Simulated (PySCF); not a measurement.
## Static response to an electric field

Compound: In(H2S)Et3, C₆H₁₇InS.
Structure used (PBE0-D3(BJ)/def2-SVP), in Å, numbered top down from 1:
```xyz
25
C6H17InS angstrom
In    -0.0597   -0.1101   -0.2769
S      0.2462   -0.2270    2.6179
H      0.8356   -1.4421    2.5952
H      1.4323    0.4195    2.6337
C      2.1006    0.0757   -0.6517
C      2.4816   -0.0354   -2.1248
H      2.6125   -0.7099   -0.0688
H      2.4441    1.0406   -0.2403
H      3.5700    0.0580   -2.2903
H      2.1780   -1.0037   -2.5566
H      2.0032    0.7482   -2.7358
C     -1.2882    1.7059   -0.2154
C     -0.7270    2.8053    0.6784
H     -2.3073    1.4276    0.1004
H     -1.3824    2.0716   -1.2527
H     -1.3430    3.7225    0.6632
H     -0.6702    2.4896    1.7348
H      0.2920    3.1024    0.3782
C     -1.0036   -2.0913   -0.3488
C     -2.2505   -2.2122    0.5187
H     -0.2480   -2.8425   -0.0613
H     -1.2485   -2.3082   -1.4030
H     -2.7147   -3.2135    0.4644
H     -2.0373   -2.0227    1.5853
H     -3.0258   -1.4846    0.2267
```

Level: B3LYP/def2-SVPD (PySCF), static field, nuclei fixed, core orbitals frozen in the response. The polarisability tensor in these axes (au):

```
x   142.12   3.95  -7.64
y     3.95 144.58   0.84
z    -7.64   0.84 135.64
```

Task: Diagonalise the tensor; give its mean and Δα, where Δα² is half the sum of the squared differences of the eigenvalues.

Result: Principal values 129.99, 143.21 and 149.13 au; mean 140.78 au = 20.86 Å³ = 23.21 × 10⁻⁴⁰ C²·m²/J; Δα = 16.98 au (12 % of the mean).

Task: What is the dipole moment, and where does it point?

Result: (1.06, -0.43, 1.66) D, 2.02 D in size, pointing from the negative to the positive side. Measured along this direction, the outermost atoms are H15 at the negative end and H3 and H4 at the positive end.

Task: In TDDFT the mean static polarisability is Σ f/ω² over all singlet excitations (ω in hartree). How much of it do the 10 lowest give? Their energies (eV) and oscillator strengths: 4.52, 0.0065; 4.56, 0.0034; 4.75, 0.0037; 4.77, 0.0021; 4.79, 0.0078; 4.84, 0.0238; 5.79, 0.0131; 5.85, 0.0112; 5.87, 0.0088; 5.89, 0.0205.

Result: They add up to 2.71 au, 1.9 % of the 140.78 au; the largest single term is 0.75 au, from the state at 4.84 eV. Terms in order: 0.23, 0.12, 0.12, 0.07, 0.25, 0.75, 0.29, 0.24, 0.19, 0.44 au. Higher excitations give the rest. The strengths listed sum to 0.101.

Task: Rayleigh depolarisation ratio (linearly polarised light, static tensor)?

Result: ρ = 3Δα²/(45ᾱ² + 4Δα²) = 864.5/(891859 + 1152.7) = 0.000968.

Task: In a dilute gas of rigid molecules at 250 K, how does the orientational term μ²/3kT compare with the electronic polarisability?

Result: In Gaussian units μ²/3kT = 39.27 Å³ against 20.86 Å³, a ratio of 1.88; the Debye molar polarisation (4π/3)N_A(α + μ²/3kT) is 151.7 cm³/mol, leaving out the vibrational part.

Task: What would n − 1 = 2πNα be for an ideal gas of these molecules at 273.15 K and 1 atm, electronic part alone?

Result: N = p/kT = 2.6868 × 10¹⁹ cm⁻³, so n − 1 = 2π × N × 20.86 × 10⁻²⁴ cm³ = 3522 × 10⁻⁶ at long wavelengths.

Task: Find the Langevin capture rate constant for NH4+ (18.034 u) meeting this molecule (236.009 u), k = 2.342 × 10⁻⁹ cm³/s × √(α in Å³ / reduced mass in u).

Result: The reduced mass is 16.75 u, so k = 2.61 × 10⁻⁹ cm³/s. The formula leaves out the permanent dipole, which adds to the capture rate.

The structure is a single PBE0-D3(BJ)/def2-SVP conformer in the gas phase; no vibrational or solvent corrections. Atoms past krypton carry effective core potentials; spin–orbit coupling is left out.

The TDDFT B3LYP/def2-SVPD run behind this (25 atoms in its input) took 4.6 min (wall time) on one thread of AMD EPYC, with a peak memory of 1.5 GiB. The host was shared with other jobs, which can slow a run.
